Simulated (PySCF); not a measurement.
## Simulated absorption spectrum

Compound: CH11FOSi4.
SMILES: `C([SiH3])[SiH2]O[SiH2][SiH2]F`

Method used: TDDFT CAM-B3LYP/def2-SVPD, vertical, gas phase, core orbitals frozen in the response in PySCF 2.14.0, density-fitted response routines. Isolated species at its GFN2-xTB geometry (one conformer only). Torsions of this conformer, `[F:1][SiH2:2][SiH2:3][O:4][SiH2:5][CH2:6][SiH3:7]`: F1–Si2–Si3–O4 -179°, Si2–Si3–O4–Si5 172°, Si3–O4–Si5–C6 162°, O4–Si5–C6–Si7 55°.

Each state is given a Gaussian of 0.3 eV full width at half maximum, with ε(max) = 2.175×10⁸ f / Δν̃ (Δν̃ the width in cm⁻¹). The width is an assumption, not a result. The curve ends short of the highest state used, and states not computed would add to its high-energy end.

(λ (nm), ε (L mol⁻¹ cm⁻¹)): (168.5, 5656), (169.8, 5034), (171.1, 3742), (172.5, 2245), (173.8, 1181), (175.1, 540), (176.5, 222), (177.8, 139), (179.2, 173), (180.5, 262), (181.8, 365), (183.2, 447), (184.5, 465), (185.8, 422), (187.2, 328), (188.5, 227), (189.8, 140), (191.2, 73), (192.5, 37), (193.8, 20), (195.2, 21), (196.5, 44), (197.8, 103), (199.2, 235), (200.5, 454), (201.8, 787), (203.2, 1271), (204.5, 1789), (205.8, 2290), (207.2, 2695), (208.5, 2862), (209.9, 2776), (211.2, 2479), (212.5, 2047), (213.9, 1530), (215.2, 1083), (216.5, 715), (217.9, 424), (219.2, 244), (220.5, 132), (221.9, 63), (223.2, 30), (224.5, 14), (225.9, 5)

Question: Locate the maxima and give the states behind the curve.

Answer: 209 nm (5.94 eV), ε about 2900, made up of S1 (100%); 184 nm (6.73 eV), ε about 470, made up of S2 (100%) (ε in L mol⁻¹ cm⁻¹; maxima over ε = 5, shares over 10%). At its high-energy end, 7.36 eV, the curve is still rising (ε about 5700, from S4 and S5). The states used: S1 5.94 eV (f 0.032); S2 6.73 eV (f 0.0052); S3 7.27 eV (f 0.0016); S4 7.34 eV (f 0.034); S5 7.39 eV (f 0.029); S6 7.73 eV (f 0.0019); S7 7.84 eV (f 0.035); S8 7.96 eV (f 0.0084).

Question: What would ε be at 5.94 eV, the highest of these maxima, with half the width (0.15 eV)?

Answer: About 5730 L mol⁻¹ cm⁻¹ against 2870, a factor of about 2.00; a lone state at its own centre would give exactly 2.

Question: Coming from long wavelengths, where does ε first pass 100 L mol⁻¹ cm⁻¹?

Answer: At about 221 nm (5.61 eV), 0.33 eV below S1.

Question: On this curve, what absorbance would a 10⁻⁵ mol/L sample give at 222 nm over a 1 cm path?

Answer: 222 nm is 5.585 eV, where ε is about 60 L mol⁻¹ cm⁻¹, so A = ε c l ≈ 0.0006 (Beer–Lambert, with the gas-phase spectrum and the assumed width).

Timing: the TDDFT CAM-B3LYP/def2-SVPD run behind this (18 atoms in its input) took 2.4 min of wall time on one thread of Arm Neoverse N1, with a peak memory of 1.1 GiB. The host was shared, so the time is rough.
